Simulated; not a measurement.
Calculated with an electronic-structure code (gas phase, PBE0-D4/def2-TZVP geometries, no zero-point term in ΔE). CBS: MP2 limit from def2 TZ/QZ plus the TZ coupled-cluster correction, frozen cores. This one scheme is used for every species. Functionals use def2-TZVPP. HSE06 is defined as in plane-wave codes. Elements past krypton have def2 core potentials. For In outer-core shells are correlated without core-valence functions, which leaves a few kJ/mol of doubt a bond. One conformer a species, not always the lowest.

Consider the redistribution: `[SH][Al]([SH])[Cl]` + `[CH3][In]([NH2])[Cl]` → `[NH2][Al]([SH])[SH]` + `[CH3][In]([Cl])[Cl]`.

```csv
level,ΔE (kcal/mol)
r2SCAN-D4,-8.3
HSE06-D4,-8.2
HF/def2-TZVPP,-11.7
CCSD/CBS(def2),-7.7
```

What does CCSD(T)/CBS give? (Best estimate.)

The program gave: -7.1 kcal/mol. The listed levels differ from it by -1.2, -1.1, -4.6, -0.6 kcal/mol.

Largest T1 diagnostic among the species: 0.013.

From PBE to PBE0 (25 % exact exchange), in def2-TZVPP and without D4, ΔE moves by −0.8 kcal/mol. Leaving LDA and LC-ωPBE aside and taking each functional with its dispersion term where it has one, the values, not all of them listed here, spread over 2.6 kcal/mol, from BHLYP-D4 to revPBE-D4. At CCSD(T), def2-SVP lies −1.1 kcal/mol from the extrapolated value and def2-TZVPP −0.4 kcal/mol.

CCSD(T)/CBS has its own doubt, a few kJ/mol and more with outer-core shells, so smaller differences from it don't rank the levels.

Wall-clock times of runs on species here (6 to 9 atoms): revPBE-D4/def2-TZVPP single point (4 runs), 1.8 to 2.8 s each; PBE0-D4/def2-TZVPP single point (4 runs), 2.7 to 4.2 s each; r2SCAN-D4/def2-TZVPP single point (4 runs), 4.7 to 7 s each; PBE0-D4/def2-TZVP vibrational analysis (4 runs), 1.7 to 2.8 min each. They ran on 2 to 4 threads of Arm Neoverse V1 (where recorded). Some hosts were shared, so the times are rough. The program was a development build.
